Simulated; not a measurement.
```yaml
crystal:
  periodic: [false, false, false]
  atoms:
    - {symbol: F, position_ang: [-2.650394, -0.804712, 0.068666]}
    - {symbol: Hf, position_ang: [-1.262166, 0.481043, 0.322968]}
    - {symbol: F, position_ang: [-1.416522, 1.015012, 2.149300]}
    - {symbol: Cl, position_ang: [-1.903403, 2.367651, -0.951343]}
    - {symbol: C, position_ang: [0.347393, -0.623197, -1.254632]}
    - {symbol: C, position_ang: [0.934284, 0.613361, -0.903489]}
    - {symbol: C, position_ang: [1.241250, 0.574590, 0.473156]}
    - {symbol: h, position_ang: [0.848173, -0.687566, 0.973218]}
    - {symbol: C, position_ang: [0.299239, -1.428743, -0.095887]}
    - {symbol: H, position_ang: [-0.018879, -0.897266, -2.233802]}
    - {symbol: H, position_ang: [1.093877, 1.449838, -1.566801]}
    - {symbol: H, position_ang: [1.676032, 1.377076, 1.051715]}
    - {symbol: H, position_ang: [0.929722, -1.014321, 1.999765]}
    - {symbol: H, position_ang: [-0.118617, -2.422757, -0.032845]}
basis:
  gaussian: {orbitals: def2-mTZVPP}
hamiltonian: {xc: {name: CAM-B3LYP}}
output: {forces: true}
```

```sh
$ dft run in.yaml --threads 2 --pin off --events-out ev --progress --plain --max-ram 22528MiB --backend cpu
```

Shortened log:

```
Error: YAML parse error: error: line 11 column 16: `h` is not an element symbol (H … Og, case-exact)
 9 |     - {symbol: C, position_ang: [0.934284, 0.613361, -0.903489]}
10 |     - {symbol: C, position_ang: [1.241250, 0.574590, 0.473156]}
11 |     - {symbol: h, position_ang: [0.848173, -0.687566, 0.973218]}
12 |     - {symbol: C, position_ang: [0.299239, -1.428743, -0.095887]}
13 |     - {symbol: H, position_ang: [-0.018879, -0.897266, -2.233802]}
```

Problem. What is wrong with this run?

Solution. An element symbol is wrong. The program refused the input.
